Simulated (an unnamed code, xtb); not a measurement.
Two structures of C3H8LiSn+

Structure I is a singlet given by its coordinates and structure II is a singlet given by its coordinates. Both are isolated ions in the gas phase, relaxed with PBE-D3(BJ)/def2-SVP.

I (Å):

```xyz
13

C    -1.3682   -1.7793   -1.1491
C    -1.5358   -0.2813   -0.8407
C     0.0934   -2.2199   -1.0139
Li    0.6212   -2.9207   -3.0964
Sn   -2.4968   -2.1120   -3.1042
H    -0.8921   -2.6975   -3.9481
H    -1.9690   -2.3628   -0.4155
H    -1.1395   -0.0320    0.1684
H    -2.5994    0.0365   -0.8468
H    -0.9900    0.3661   -1.5617
H     0.2448   -3.3184   -1.1727
H     0.4949   -2.0443    0.0086
H     0.7793   -1.6078   -1.6587
```

Close contacts (Å): C1–C2 1.54, C1–C3 1.53, C1–Sn5 2.28, C3–Li4 2.26, Li4–Sn5 3.22, C1–H7 1.11, C2–H8 1.11, C2–H9 1.11, C2–H10 1.11, C3–H11 1.12, C3–H12 1.11, C3–H13 1.12, Li4–H6 1.75, Li4–H11 2.00, Li4–H13 1.95, Sn5–H6 1.91.

II (Å):

```yaml
atoms:
  - { symbol: C, position_ang: [-0.7374, -0.6814, 0.9859] }
  - { symbol: C, position_ang: [0.2970, 0.1383, -1.2240] }
  - { symbol: C, position_ang: [-0.1806, 0.5126, 0.1987] }
  - { symbol: Li, position_ang: [-1.8547, 0.2297, -1.0103] }
  - { symbol: Sn, position_ang: [2.4980, -0.6125, -1.3529] }
  - { symbol: H, position_ang: [-0.9347, 1.3583, 0.2027] }
  - { symbol: H, position_ang: [0.0315, -1.4759, 1.0605] }
  - { symbol: H, position_ang: [-1.6243, -1.1750, 0.5047] }
  - { symbol: H, position_ang: [-0.2182, -0.7553, -1.6671] }
  - { symbol: H, position_ang: [0.2622, 0.9745, -1.9559] }
  - { symbol: H, position_ang: [2.3764, -1.0660, 0.3896] }
  - { symbol: H, position_ang: [0.6394, 0.9756, 0.7837] }
  - { symbol: H, position_ang: [-1.0493, -0.3996, 2.0091] }
```

Close contacts (Å): C1–C3 1.53, C1–Li4 2.46, C2–C3 1.55, C2–Li4 2.16, C2–Sn5 2.33, C3–Li4 2.08, C1–H7 1.11, C1–H8 1.12, C1–H13 1.11, C2–H9 1.12, C2–H10 1.11, C3–H6 1.13, C3–H12 1.11, Li4–H6 1.90, Li4–H8 2.08, Li4–H9 2.02, Sn5–H11 1.80.

Q: Estimate E(II) − E(I) at the level CCSD(T)/def2-SVP + ΔMP2/def2-TZVPP.

A: Calculated at CCSD(T)/def2-SVP + ΔMP2/def2-TZVPP: E(II) − E(I) = +6.5 kcal/mol, so structure I lies lower.

How the difference moves with the method:

| level | geometry | E(II) − E(I) (kcal/mol) | departure from the last row (kcal/mol) | job, with rough time for the two |
| --- | --- | --- | --- | --- |
| PBE-D3(BJ)/def2-SVP | PBE-D3(BJ)/def2-SVP | +6.5 | 0.0 | optimisation, 3.2 min |
| HF/def2-SVP | PBE-D3(BJ)/def2-SVP | +7.0 | +0.5 | part of the CCSD(T) run |
| MP2/def2-SVP | PBE-D3(BJ)/def2-SVP | +6.9 | +0.5 | part of the CCSD(T) run |
| CCSD(T)/def2-SVP | PBE-D3(BJ)/def2-SVP | +7.0 | +0.5 | single point |
| CCSD(T)/def2-SVP + ΔMP2/def2-TZVPP | PBE-D3(BJ)/def2-SVP | +6.5 |  | single point, 2 min |

None of the levels shown reverses the order. The largest departure from CCSD(T)/def2-SVP + ΔMP2/def2-TZVPP is that of CCSD(T)/def2-SVP, 0.5 kcal/mol. Levels run at GFN2-xTB geometries aren't shown. The last row adds to CCSD(T) the change of the MP2 difference between the two basis sets, here −0.5 kcal/mol.

With harmonic frequencies from PBE-D3(BJ)/def2-SVP (ideal gas, rigid rotor, one conformer each, 298.15 K, 1 atm): on the last row, ΔE + ΔZPE = +6.1, ΔH = +6.1, ΔG = +6.0 kcal/mol.

The correlated steps freeze 7 core orbitals; the filled d shell of Sn is correlated; the last core shell of Li is correlated, in a basis made for valence electrons. Atoms past krypton carry core potentials in the def2 sets and no spin–orbit term is included. Run with the unnamed code; the last row on 2 threads of Arm Neoverse N1 on a shared host.
